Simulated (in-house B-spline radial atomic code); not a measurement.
## Ionising Fm⁺ with different functionals

Computed with an all-electron radial atomic-structure program (B-spline basis): scalar-relativistic (spin-free X2C) Hamiltonian, Fermi nucleus of rms radius 5.88517 fm, spin-polarised at highest spin, spherical fractional occupations for the functionals, the average over the highest-spin determinants for Hartree-Fock. The ionisation energy is the difference of two self-consistent energies, [Rn] 5f12 7s1 → [Rn] 5f12, without Breit or QED terms; ε is the level of the shell that loses the electron (its least bound occupied spin orbital). There is no spin-orbit coupling in this Hamiltonian.

Hybrids are left out here: with spherical fractional occupations of an open shell their exact exchange keeps a self-interaction that integer-occupation calculations don't have.

| method | rung | ΔSCF (eV) | -ε(7s) (eV) |
| --- | --- | --- | --- |
| Hartree-Fock | Hartree-Fock | 11.52 | 11.58 |
| LDA VWN5 | LDA | 13.04 | 10.15 |
| LDA PW92 | LDA | 13.03 | 10.14 |
| LDA exchange-only | LDA | 12.27 | 9.45 |
| PBE | GGA | 12.78 | 9.87 |
| PBEsol | GGA | 12.73 | 9.91 |
| BLYP | GGA | 12.86 | 9.85 |
| RPBE | GGA | 12.66 | 9.74 |
| PW91 | GGA | 12.84 | 9.94 |
| BP86 | GGA | 12.84 | 10.06 |
| AM05 | GGA | 12.69 | 9.89 |
| OLYP | GGA | 12.47 | 9.48 |
| TPSS | meta-GGA | 12.44 | 9.68 |
| SCAN | meta-GGA | 12.69 | 10.13 |
| r2SCAN | meta-GGA | ? | ? |
| M06-L | meta-GGA | 11.69 | 9.58 |
| revTPSS | meta-GGA | ? | ? |

(1) What does r2SCAN give?

(2) What does revTPSS give?

(3) Among the functionals, which spreads more, the ΔSCF values or the orbital energies?

(4) How do they compare with the NIST value?

## Answers

(1) ΔSCF 12.48 eV, and -ε(7s) = 9.98 eV.

(2) ΔSCF 12.40 eV, and -ε(7s) = 9.71 eV.

(3) The ΔSCF values: ΔSCF values span about 1.35 eV and the orbital energies 0.69 eV.

(4) NIST lists 12.4 eV ± 0.4 (semi-empirical, ground level to ground level). Errors run from -0.88 to +0.64 eV; revTPSS is closest (+0.00 eV), though others lie within the uncertainty of it, and part of that can be cancellation, since the calculations leave out spin-orbit coupling, Breit-QED terms, multiplet and fine-structure energies. Hartree-Fock also lacks correlation.

Timing: 17 timed runs behind this needed 0.42 to 1.7 s of wall time each (median 0.48 s), on one thread (processor not recorded).
